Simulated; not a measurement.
Reactions of C$_{2}$H$_{7}$BClGa (`[BH2][GaH][CH2]CCl`).

Calculated with an electronic-structure code (gas phase, PBE0-D4/def2-TZVP geometries, no zero-point term in ΔE). CCSD(T)/CBS adds triple-zeta CCSD(T) − MP2 to the extrapolated MP2 energy (def2 sets, frozen cores). This one scheme is used for every species, atoms too. For atomizations the MP2-based limit and the directly extrapolated one differ by several kJ/mol either way, and by 10 to 25 for some Ge, Se and Sn compounds, so smaller differences from it don't rank the levels. DFT in def2-TZVPP. No spin–orbit coupling; open shells (•) take unrestricted orbitals. Spin–orbit coupling would lower the free atoms: a little for B, C, Cl; clearly for Ga. Elements past krypton have def2 core potentials. For Ga, I outer-core shells are correlated without core-valence functions, so the limit isn't a true one: a few kJ/mol of doubt a bond, and 10 to 20 or more in all where bonds break to atoms. Scalar relativity is left out up to krypton. One conformer a species, not always the lowest. Close contacts that the SMILES don't draw, and that count in the energies: Cl···Ga 2.80 Å in `[BH2][GaH][CH2]CCl`.

| reaction | CCSD(T)/CBS(def2) (kcal/mol) |
| --- | --- |
| `[BH2][GaH][CH2]CCl` + H₂ → `[BH2][GaH2]` + `CCCl` | ? |
| `[BH2][GaH][CH2]CCl` + `OCF` → `FCOCCCl` + `[BH2][GaH2]` | ? |
| `[BH2][GaH][CH2]CCl` + `CCCCCC` → `[BH2][GaH2]` + `CCCCCCCCCl` | 7.5 |
| `[BH2][GaH][CH2]CCl` → B• + 2 C• + Cl• + Ga• + 7 H• | 942.0 |
| `[BH2][GaH][CH2]CCl` + H₂ → `[BH2][GaH][CH3]` + `CCl` | ? |
| `[BH2][GaH][CH2]CCl` + H–F → `[BH2][GaH][F]` + `CCCl` | -24.1 |
| `[BH2][GaH][CH2]CCl` + `CCO` → `[BH2][GaH][O]CC` + `CCCl` | -18.2 |
| `[BH2][GaH][CH2]CCl` + H₂O → `[BH2][GaH][OH]` + `CCCl` | -16.8 |
| `[BH2][GaH][CH2]CCl` + HI → `ClCI` + `[BH2][GaH][CH3]` | 6.0 |

(1) Fill in the missing values. (Estimate.)

Largest T1 diagnostic: 0.015, for `[BH2][GaH][OH]`.

## Answers

(1) Computed: `[BH2][GaH][CH2]CCl` + H₂ → `[BH2][GaH2]` + `CCCl`: -5.4 kcal/mol; `[BH2][GaH][CH2]CCl` + `OCF` → `FCOCCCl` + `[BH2][GaH2]`: +17.8 kcal/mol; `[BH2][GaH][CH2]CCl` + H₂ → `[BH2][GaH][CH3]` + `CCl`: -11.6 kcal/mol.

Wall-clock times of runs on species here (2 to 26 atoms): PBE0-D4/def2-TZVPP single point (18 runs), 0.05 to 5.5 s each on 2 to 4 threads, plus one NVIDIA H100 GPU for 3 of the runs; PBE0-D4/def2-TZVP relaxation (18 runs), 0.15 to 63 s each on 2 to 4 threads, plus one NVIDIA H100 GPU for 3 of the runs; CCSD(T)/def2-TZVPP single point (18 runs), 0.1 s to 5.9 min each on 2 to 4 threads, plus one NVIDIA H100 GPU for 4 of the runs; PBE0-D4/def2-TZVP vibrational analysis (15 runs), 0.15 s to 4.3 min each on 2 to 4 threads. They ran on various AMD EPYC and Arm Neoverse processors (where recorded). Some hosts and some GPUs were shared, and the program was a development build.
